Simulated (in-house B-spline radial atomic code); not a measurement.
# Fr IX (Fr8+): [Xe] 4f14 5d10 7s1 (an excited or competing configuration)

All numbers are computed (Dirac-Hartree-Fock, average of configuration; Fermi nucleus of rms radius 5.6951 fm) with an all-electron radial atomic-structure program (B-spline basis), not measured.

Screening seen three ways: the hydrogenic charge with the same mean radius, Z_r = [3n² - l(l+1)]/(2<r>), the one with the same energy, Z_e = n√(-2ε), and Slater's rules. Values are occupation-weighted means over j. An effective charge above Z reflects the relativistic contraction of the inner shells.

```
shell  electrons   ε (eV)  <r> (bohr)     Z_r    Z_e  Slater
   1s          2  -101950      0.0148  101.34  86.56   86.70
   2s          2   -18896     0.06146   97.63  74.53   82.85
   2p          6   -16219     0.05652   88.46  69.05   82.85
   3s          2  -4819.4      0.1596   84.57  56.46   75.75
   3p          6    -4042      0.1621   77.14  51.71   75.75
   3d         10  -3205.4      0.1485   70.70  46.05   65.85
   4s          2  -1289.2      0.3498   68.62  38.94   59.25
   4p          6  -1027.3      0.3721   61.81  34.76   59.25
   4d         10  -712.27        0.39   53.85  28.94   47.85
   4f         14   -381.3      0.3961   45.45  21.18   36.45
   5s          2  -354.38      0.7556   49.63  25.52   29.35
   5p          6  -273.21      0.8407   43.41  22.41   29.35
   5d         10  -171.62       0.998   34.57  17.76   15.85
   7s          1  -66.113       2.839   25.89  15.43    9.00
```

The least bound orbital is 7s1/2 at -66.11 eV, and it is also the most diffuse (<r> = 2.839 bohr).

Spin-orbit splittings of the orbital energies (j = l + 1/2 above j = l - 1/2 when positive): 2p 2913 eV, 3p 668.6 eV, 3d 138.2 eV, 4p 171.4 eV, 4d 32.18 eV, 4f 7.812 eV, 5p 37.09 eV, 5d 5.435 eV.

For the 1s electron the small component carries 11.2 % of the norm, the zero-frequency Breit interaction raises the level by 420.5 eV, self-energy by 280.1 eV, and vacuum polarisation lowers it by 64.53 eV.

Time and hardware: the calculation behind this took 1.2 s of wall time on one thread (processor not recorded).
